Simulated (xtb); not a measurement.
xtb input (GFN2-xTB):

```bash
xtb mol.xyz --gfn 2 --ohess tight --chrg 0 --uhf 0
```
mol.xyz:
```
4

La    -0.21997718    -0.75081485    -0.28985050
F      1.74851474    -0.47833142    -0.10648095
F     -0.94079492    -0.32940502     1.54313975
Cl    -0.66843399     1.59144769    -1.15676370
```

Output:

```
           -------------------------------------------------
          |                Calculation Setup                |
           -------------------------------------------------

           -------------------------------------------------
          |                 G F N 2 - x T B                 |
           -------------------------------------------------

        Reference                      10.1021/acs.jctc.8b01176
      * Hamiltonian:
        H0-scaling (s, p, d)           1.850000    2.230000    2.230000
        zeta-weighting                 0.500000
      * Dispersion:
        s8                             2.700000
        a1                             0.520000
        a2                             5.000000
        s9                             5.000000
      * Repulsion:
        kExp                           1.500000    1.000000
        rExp                           1.000000
      * Coulomb:
        alpha                          2.000000
        third order                    shell-resolved
        anisotropic                    true
        a3                             3.000000
        a5                             4.000000
        cn-shift                       1.200000
        cn-exp                         4.000000
        max-rad                        5.000000

          ...................................................
          :                      SETUP                      :
          :.................................................:
          :  # basis functions                  28          :
          :  # atomic orbitals                  26          :
          :  # shells                           10          :
          :  # electrons                        24          :
          :  max. iterations                   250          :
          :  Hamiltonian                  GFN2-xTB          :
          :  restarted?                      false          :
          :  GBSA solvation                  false          :
          :  PC potential                    false          :
          :  electronic temp.          300.0000000     K    :
          :  accuracy                    1.0000000          :
          :  -> integral cutoff          0.2500000E+02      :
          :  -> integral neglect         0.1000000E-07      :
          :  -> SCF convergence          0.1000000E-05 Eh   :
          :  -> wf. convergence          0.1000000E-03 e    :
          :  Broyden damping             0.4000000          :
          :  net charge                          0          :
          :  unpaired electrons                  0          :
          ...................................................

 iter      E             dE          RMSdq      gap      omega  full diag
   1      0.1903113  0.190311E+00  0.568E+01    0.31       0.0  T
   2    -14.0753312 -0.142656E+02  0.287E+01   12.85       1.0  T
   3    -14.5127561 -0.437425E+00  0.214E+01    7.01       1.0  T
   4    -14.6283238 -0.115568E+00  0.200E+01    5.74       1.0  T
   5    -14.6940016 -0.656779E-01  0.158E+01    6.16       1.0  T
   6     -8.1581741  0.653583E+01  0.382E+01    0.04       1.0  T
[...]
  q+dip:       -4.049       3.637       6.138       2.675       4.793      -2.088
   full:       -4.572       4.152       6.571       3.367       5.515      -2.000

           -------------------------------------------------
          |                Geometry Summary                 |
           -------------------------------------------------

      molecular mass/u    :      212.3552128
   center of mass at/Å    :       -0.1903210      -0.2801080      -0.2554418
  moments of inertia/u·Å² :        0.1371610E+03   0.2328425E+03   0.2860533E+03
rotational constants/cm⁻¹ :        0.1229039E+00   0.7239930E-01   0.5893179E-01

 * 3 selected distances

     #   Z          #   Z                                           value/Å
     1  57 La       2   9 F                                       2.0071138 (min)
     1  57 La       3   9 F                                       2.0073214
     1  57 La       4  17 Cl                                      2.4675612 (max)

 * 2 distinct bonds (by element types)

   Z      Z             #   av. dist./Å        max./Å        min./Å
   9 F   57 La          2     2.0072176     2.0073214     2.0071138
  17 Cl  57 La          1     2.4675612     2.4675612     2.4675612

           -------------------------------------------------
          |               Frequency Printout                |
           -------------------------------------------------
 projected vibrational frequencies (cm⁻¹)
eigval :       -0.00    -0.00    -0.00    -0.00     0.00     0.00
eigval :       83.70    93.39    97.52   260.68   310.47   323.26
 reduced masses (amu)
   1: 35.25   2: 69.88   3: 76.55   4:100.80   5: 90.41   6: 34.74   7: 44.75   8: 31.18
   9: 32.29  10: 45.80  11: 38.70  12: 36.71
 IR intensities (km·mol⁻¹)
   1:  2.63   2:  1.44   3:  2.15   4:  0.19   5:  5.74   6:  4.19   7: 16.68   8:  0.69
   9: 16.02  10:  3.08  11: 20.93  12: 31.13
 Raman intensities (Ä⁴*amu⁻¹)
   1:  0.00   2:  0.00   3:  0.00   4:  0.00   5:  0.00   6:  0.00   7:  0.00   8:  0.00
   9:  0.00  10:  0.00  11:  0.00  12:  0.00
 output can be read by thermo (or use thermo option).
 writing <g98.out> molden fake output.
 recommended (thermochemical) frequency scaling factor: 1.0
           -------------------------------------------------
          |             Thermodynamic Functions             |
           -------------------------------------------------

cs  symmetry found (for desy threshold:  0.10E+00) used in thermo
Note: The following floating-point exceptions are signalling: IEEE_UNDERFLOW_FLAG IEEE_DENORMAL
normal termination of xtb

          ...................................................
          :                      SETUP                      :
          :.................................................:
          :  # frequencies                           6      :
          :  # imaginary freq.                       0      :
          :  linear?                             false      :
          :  only rotor calc.                    false      :
          :  symmetry                               cs      :
          :  rotational number                       1      :
          :  scaling factor                  1.0000000      :
          :  rotor cutoff                   50.0000000 cm⁻¹ :
          :  imag. cutoff                  -20.0000000 cm⁻¹ :
          :.................................................:

    mode    ω/cm⁻¹     T·S(HO)/kcal·mol⁻¹    T·S(FR)/kcal·mol⁻¹   T·S(vib)
   ------------------------------------------------------------------------
       1     83.70    -1.13365 ( 88.70%)    -0.90366 ( 11.30%)    -1.10767
       2     93.39    -1.06971 ( 92.41%)    -0.87124 (  7.59%)    -1.05464
       3     97.52    -1.04450 ( 93.54%)    -0.85841 (  6.46%)    -1.03247
       4    260.68    -0.49410 ( 99.86%)    -0.56729 (  0.14%)    -0.49420
   ------------------------------------------------------------------------

   temp. (K)  partition function   enthalpy   heat capacity  entropy
                                   cal/mol     cal/K/mol   cal/K/mol   J/K/mol
 298.15  VIB   50.3                 2211.286     10.647     15.027
         ROT  0.231E+06              888.752      2.981     27.523
         INT  0.116E+08             3100.038     13.628     42.550
         TR   0.299E+28             1481.254      4.968     41.944
         TOT                        4581.2919    18.5961    84.4939   353.5226

       T/K    H(0)-H(T)+PV         H(T)/Eh          T*S/Eh         G(T)/Eh
   ------------------------------------------------------------------------
    298.15    0.730075E-02    0.996395E-02    0.401458E-01   -0.301818E-01
   ------------------------------------------------------------------------

         :::::::::::::::::::::::::::::::::::::::::::::::::::::
         ::                  THERMODYNAMIC                  ::
         :::::::::::::::::::::::::::::::::::::::::::::::::::::
         :: total free energy         -15.434421351128 Eh   ::
         ::.................................................::
         :: total energy              -15.404239507670 Eh   ::
         :: zero point energy           0.002663198232 Eh   ::
         :: G(RRHO) w/o ZPVE           -0.032845041690 Eh   ::
         :: G(RRHO) contrib.           -0.030181843458 Eh   ::
         :::::::::::::::::::::::::::::::::::::::::::::::::::::

optimized geometry written to: xtbopt.xyz

           -------------------------------------------------
          | TOTAL ENERGY              -15.404239507670 Eh   |
          | TOTAL ENTHALPY            -15.394275556079 Eh   |
          | TOTAL FREE ENERGY         -15.434421351128 Eh   |
          | GRADIENT NORM               0.000028302199 Eh/α |
          | HOMO-LUMO GAP               2.047154086398 eV   |
           -------------------------------------------------

------------------------------------------------------------------------
------------------------------------------------------------------------
 total:
 SCF:
 ANC optimizer:
 analytical hessian:
```
